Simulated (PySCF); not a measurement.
SMILES C[CH2][AlH][F] (CAM-B3LYP/def2-SVP optimised geometry):

```
10

Al    -1.393    -0.258     0.000
H     -2.334     1.008     0.000
F     -2.172    -1.729     0.002
C      0.553    -0.258     0.000
C      1.235     1.115    -0.023
H      0.883    -0.868    -0.861
H      0.881    -0.837     0.883
H      0.953     1.729     0.846
H      0.964     1.693    -0.920
H      2.334     1.031    -0.015
```

Computed with CAM-B3LYP/def2-TZVP run with PySCF.

**Question.** What are the frontier orbital energies and the dipole moment?

**Answer.** HOMO-2 -11.31 eV, HOMO-1 -11.29 eV, HOMO -9.23 eV, LUMO 0.00 eV, LUMO+1 1.03 eV; dipole moment 1.88 D.

On the same geometry PBE/def2-TZVP in PySCF gives HOMO-2 -8.41 eV, HOMO-1 -8.32 eV, HOMO -6.57 eV, LUMO -1.65 eV, LUMO+1 -0.60 eV; dipole moment 1.86 D.

Meta-Löwdin charges at CAM-B3LYP/def2-TZVP: Al1 0.97, H2 -0.16, F3 -0.54, C4 -0.51, C5 -0.31, H6 0.12, H7 0.12, H8 0.10, H9 0.10, H10 0.11.
